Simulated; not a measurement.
CH5FGeO2 (`C[O][GeH]([OH])[F]`). Total charge 0; spin multiplicity 1. The geometry is a stationary point of PBE0-D4/def2-TZVP. It is one conformer, not always the lowest.

```xyz
10

C     0.663    0.175   -1.439
O     0.971    0.039   -0.066
Ge   -0.263   -0.524    1.047
O    -1.591    0.618    1.176
F     0.582   -0.558    2.549
H    -0.134    0.908   -1.610
H     1.566    0.521   -1.946
H     0.363   -0.778   -1.890
H    -0.848   -1.895    0.724
H    -1.309    1.494    1.454
```

(1) What is the dipole moment at r2SCAN/def2-TZVPP? (An estimate is asked.)

(2) And with PBE, B3LYP, ωB97M-V? (An estimate is asked.)

(3) Give the Mulliken charges with r2SCAN, ωB97M-V, PBE in def2-TZVPP. (Estimate.)

Answers

(1) Computed: 2.18 D, with components (-0.69, 0.33, -2.04) D in this frame, pointing from negative to positive charge.

(2) The program gave: PBE 2.11 D, B3LYP 2.25 D, ωB97M-V 2.23 D.

(3) The calculation gave: 
| atom | r2SCAN | ωB97M-V | PBE |
| --- | --- | --- | --- |
| C1 | 0.01 | -0.19 | -0.15 |
| O2 | -0.40 | -0.39 | -0.33 |
| Ge3 | 0.81 | 0.78 | 0.69 |
| O4 | -0.43 | -0.41 | -0.37 |
| F5 | -0.36 | -0.36 | -0.32 |
| H6 | 0.06 | 0.12 | 0.10 |
| H7 | 0.06 | 0.13 | 0.11 |
| H8 | 0.06 | 0.11 | 0.09 |
| H9 | 0.00 | 0.03 | -0.01 |
| H10 | 0.20 | 0.18 | 0.19 |

B3LYP here is the variant with VWN-RPA as its local correlation; programs differ in this.

Wall times of runs on this molecule (10 atoms): PBE0-D4/def2-TZVPP single point, 3.2 s; B97M-V/def2-TZVPP single point, 11 s; wB97M-V/def2-TZVPP single point, 13 s; PBE0-D4/def2-TZVP relaxation, 41 s; PBE0-D4/def2-TZVP vibrational analysis, 2.7 min. They ran on 4 threads (processor not recorded). The program was a development build.
